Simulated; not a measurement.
Reactions of C₂H₉GeN, SMILES `CC[NH][GeH3]`.

Isolated molecules relaxed with PBE0-D4/def2-TZVP; ΔE leaves out vibrations. CCSD(T)/CBS is the MP2 limit (def2-TZVPP, def2-QZVPP) plus CCSD(T) − MP2 in def2-TZVPP, frozen cores. This one scheme is used for every species. def2 core potentials past Kr. For As, Ge, I, Sn outer-core shells are correlated without core-valence functions, which leaves a few kJ/mol of doubt a bond. Scalar relativity is left out up to krypton. One conformer a species, not always the lowest.

Task: Order these by ΔE at CCSD(T)/CBS, lowest first. (An estimate is asked.)
A. `CC[NH][GeH3]` + `[NH2][SnH2][OH]` → `C[NH][SnH2][OH]` + `C[NH][GeH3]`
B. `CC[NH][GeH3]` + HI → `[GeH3][I]` + `CCN`
C. `CC[NH][GeH3]` + `[SiH3][AsH2]` → `CC[AsH][SiH3]` + `[NH2][GeH3]`
D. `CC[NH][GeH3]` + `CN[SiH3]` → `C[N]([SiH3])[GeH3]` + `CCN`
E. `CC[NH][GeH3]` + `C=N` → `C=NCC` + `[NH2][GeH3]`
F. `CC[NH][GeH3]` + `BCBF` → `FB[CH2][GeH3]` + `BNCC`
G. `CC[NH][GeH3]` + H–F → `[F][GeH3]` + `CCN`
H. `CC[NH][GeH3]` + `[SiH3]OBS` → `CSBO[SiH3]` + `C[NH][GeH3]`

Result: F (-1.47 eV), B (-0.85 eV), G (-0.49 eV), C (-0.39 eV), E (-0.24 eV), D (-0.10 eV), H (+0.17 eV), A (+0.49 eV).

Largest T1 diagnostic: 0.013, for `[NH2][SnH2][OH]`.

Wall times of runs on species here: PBE0-D4/def2-TZVP vibrational analysis (20 runs), 1.2 s to 9.5 min each. They ran on 2 to 4 threads of various AMD EPYC, Arm Neoverse and Intel Xeon processors (where recorded), plus one NVIDIA H100 GPU for one of the runs. Some shared hosts and GPUs; development build.
